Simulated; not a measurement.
The dubnium ion Db10+, 95 electrons, occupied as [Rn] 5f8.75 7p0.25 (fractional occupations, a model configuration).

Method: scalar-relativistic Kohn-Sham, PBEsol, spin-polarised, spherical densities, point nucleus; open shells are filled with parallel spins first (spin-orbit coupling, left out, can overturn this in heavy ions); computed with a radial shooting solver on a logarithmic mesh with Libxc functionals.

Energy parts (eV):
| part | energy |
|---|---|
| total | -1074339.86 |
| kinetic | 1365563.83 |
| electron-nucleus | -2796817.59 |
| Hartree | 372914.26 |
| exchange-correlation | -16000.36 |

Orbitals (lengths in bohr, moments of r in powers of bohr; <r^-3> diverges for s and p1/2; r(90%) holds 90 % of the orbital's charge):
| orbital | occ. | eigenvalue (eV) | <r^-3> | <r> | r(90%) |
|---|---|---|---|---|---|
| 1s up | 1 | -162507.6 | - | 0.01100 | 0.0208 |
| 1s down | 1 | -162507.5 | - | 0.01100 | 0.0208 |
| 2s up | 1 | -32221.12 | - | 0.04619 | 0.0728 |
| 2s down | 1 | -32221.06 | - | 0.04619 | 0.0728 |
| 2p up | 3 | -25179.52 | 85500 | 0.04522 | 0.0743 |
| 2p down | 3 | -25179.45 | 85500 | 0.04521 | 0.0743 |
| 3s up | 1 | -8604.283 | - | 0.1199 | 0.177 |
| 3s down | 1 | -8603.078 | - | 0.1199 | 0.177 |
| 3p up | 3 | -6708.582 | 21890 | 0.1279 | 0.192 |
| 3p down | 3 | -6707.269 | 21890 | 0.1279 | 0.192 |
| 3d up | 5 | -5418.777 | 2101 | 0.1173 | 0.181 |
| 3d down | 5 | -5417.710 | 2101 | 0.1173 | 0.181 |
| 4s up | 1 | -2492.730 | - | 0.2566 | 0.367 |
| 4s down | 1 | -2491.914 | - | 0.2566 | 0.367 |
| 4p up | 3 | -1878.241 | 6169 | 0.2835 | 0.408 |
| 4p down | 3 | -1877.537 | 6168 | 0.2835 | 0.408 |
| 4d up | 5 | -1386.768 | 553.2 | 0.2926 | 0.431 |
| 4d down | 5 | -1385.972 | 553.2 | 0.2926 | 0.431 |
| 4f up | 7 | -906.7050 | 129.1 | 0.2802 | 0.428 |
| 4f down | 7 | -905.5088 | 129.1 | 0.2802 | 0.428 |
| 5s up | 1 | -735.9245 | - | 0.5125 | 0.720 |
| 5s down | 1 | -732.5187 | - | 0.5116 | 0.719 |
| 5p up | 3 | -534.3620 | 1694 | 0.5846 | 0.827 |
| 5p down | 3 | -530.2132 | 1702 | 0.5838 | 0.826 |
| 5d up | 5 | -358.9462 | 133.3 | 0.6606 | 0.950 |
| 5d down | 5 | -354.4789 | 133.8 | 0.6603 | 0.951 |
| 5f up | 7 | -194.0258 | 22.24 | 0.7968 | 1.19 |
| 5f down | 1.75 | -189.7189 | 22.13 | 0.8007 | 1.20 |
| 6s up | 1 | -244.2118 | - | 1.027 | 1.43 |
| 6s down | 1 | -240.9876 | - | 1.032 | 1.44 |
| 6p up | 3 | -185.0441 | 401.5 | 1.212 | 1.70 |
| 6p down | 3 | -182.7771 | 391.9 | 1.220 | 1.71 |
| 6d up | 0 | -131.7450 | 27.66 | 1.470 | 2.07 |
| 6d down | 0 | -130.2699 | 27.03 | 1.480 | 2.09 |
| 6f up | 0 | -85.5640 | 4.148 | 1.962 | 2.79 |
| 6f down | 0 | -84.5075 | 4.177 | 1.965 | 2.79 |
| 7s up | 0 | -114.7677 | - | 1.921 | 2.65 |
| 7s down | 0 | -113.6213 | - | 1.925 | 2.65 |
| 7p up | 0.25 | -94.0373 | 132.8 | 2.236 | 3.08 |
| 7p down | 0 | -92.8901 | 133.2 | 2.234 | 3.07 |

The highest occupied level is 7p up at -94.037 eV. The configuration is held as typed, so some empty levels lie below it. Summed over all electrons, <r^2> = 31.09 bohr^2, which gives a Langevin (diamagnetic) susceptibility term of -24.6 x 10^-6 cm^3/mol. Spin moment in Bohr magnetons: 5.5.

Cost: the run behind this took 0.53 s on one thread (processor not recorded).
